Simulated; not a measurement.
## Which method gave which barrier?

Saddle point of CH10AlNO, singlet (CH₈AlN ([CH3][AlH2][NH3]) + H₂O → AlNH₆O ([NH2][AlH2][OH2]) + CH₄; bonds formed: Al1–O6, C2–H7; bonds broken: Al1–C2, H7–N8), PBE0-D4/def2-TZVP structure:

```json
{"atom": "Al1", "x (Å)": "-0.5113", "y (Å)": "0.0160", "z (Å)": "-0.0053"}
{"atom": "C2", "x (Å)": "0.7311", "y (Å)": "-1.7546", "z (Å)": "0.5146"}
{"atom": "H3", "x (Å)": "-1.2048", "y (Å)": "-0.5574", "z (Å)": "-1.3307"}
{"atom": "H4", "x (Å)": "-1.2083", "y (Å)": "0.2532", "z (Å)": "1.4175"}
{"atom": "H5", "x (Å)": "-2.1005", "y (Å)": "2.1168", "z (Å)": "0.1790"}
{"atom": "O6", "x (Å)": "-1.5333", "y (Å)": "1.9403", "z (Å)": "-0.5788"}
{"atom": "H7", "x (Å)": "1.2650", "y (Å)": "-0.4513", "z (Å)": "0.1347"}
{"atom": "N8", "x (Å)": "1.2422", "y (Å)": "0.7827", "z (Å)": "-0.2253"}
{"atom": "H9", "x (Å)": "1.2380", "y (Å)": "-2.3692", "z (Å)": "-0.2359"}
{"atom": "H10", "x (Å)": "1.2492", "y (Å)": "-1.8687", "z (Å)": "1.4718"}
{"atom": "H11", "x (Å)": "-0.2550", "y (Å)": "-2.2201", "z (Å)": "0.6578"}
{"atom": "H12", "x (Å)": "-2.1153", "y (Å)": "1.6644", "z (Å)": "-1.2945"}
{"atom": "H13", "x (Å)": "1.6029", "y (Å)": "0.9939", "z (Å)": "-1.1455"}
{"atom": "H14", "x (Å)": "1.6003", "y (Å)": "1.4538", "z (Å)": "0.4404"}
```

Basis: def2-TZVPP, with def2-QZVPP for the basis limit; cores frozen in the correlated methods. Extrapolation: Hartree–Fock as exp(−7.88 √X), correlation as X^−2.97. Four methods, as single points on the PBE0-D4 structures, gave these electronic barriers from the start structure: 115.7, 143.0, 165.8, 197.3 kJ/mol.

(1) The methods were, in alphabetical order, BHLYP-D4, HF, PBE0-D4, SPW92. Which gave which? (Judge from chemistry; the calculation decides.)

T1 diagnostic: at most 0.010.

Results:

(1) Computed: SPW92 115.7; PBE0-D4 143.0; BHLYP-D4 165.8; HF 197.3 kJ/mol. For comparison, CCSD(T) at an estimated basis limit (MP2 extrapolated from triple and quadruple zeta, plus CCSD(T) − MP2 in triple zeta) gives 153.1 kJ/mol.

Labels in which every atom is bracketed show which atoms are joined, not bond orders.

For scale, one of the runs: CCSD(T)/def2-TZVPP, 275 basis functions, launched by `dft run in.yaml --threads 8 --pin off --events-out ev --progress --plain --max-ram 19148MiB`. The run took 26 s on 8 CPU threads of an Intel Xeon 6975P-C (shared host), with 8.4 GiB of host memory at its peak.
